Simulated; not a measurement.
The numbers below are computed, except where a source is named.
Problem. The mean radii <r> (bohr) of the occupied orbitals of an atom or ion are listed with their occupations. Code: a radial shooting solver on a logarithmic mesh with Libxc functionals. Model: non-relativistic Kohn-Sham, PBE, spin-polarised, spherical densities, point nucleus.

orbital  occ.      <r>
1s up       1  0.01558
1s down     1  0.01558
2s up       1  0.06506
2s down     1  0.06506
2p up       3  0.05483
2p down     3  0.05483
3s up       1   0.1593
3s down     1   0.1592
3p up       3   0.1507
3p down     3   0.1506
3d up       5   0.1302
3d down     5   0.1302
4s up       1   0.3119
4s down     1   0.3122
4p up       3   0.3071
4p down     3   0.3074
4d up       5   0.2940
4d down     2   0.2942

Name the element and its charge. Open shells, if any, are filled with parallel spins first.

Solution. Z = 97, berkelium, charge +54: Bk54+ in [Kr] 4d7. The 1s radius gives Z: for a bare nucleus <r> = 1.5/Z, 0.01546 bohr for Z = 97, and screening makes it slightly larger (0.01558 here). The occupations add up to 43, and the charge is Z minus that.

The run behind this took 0.16 s (wall time) on one thread (processor not recorded).
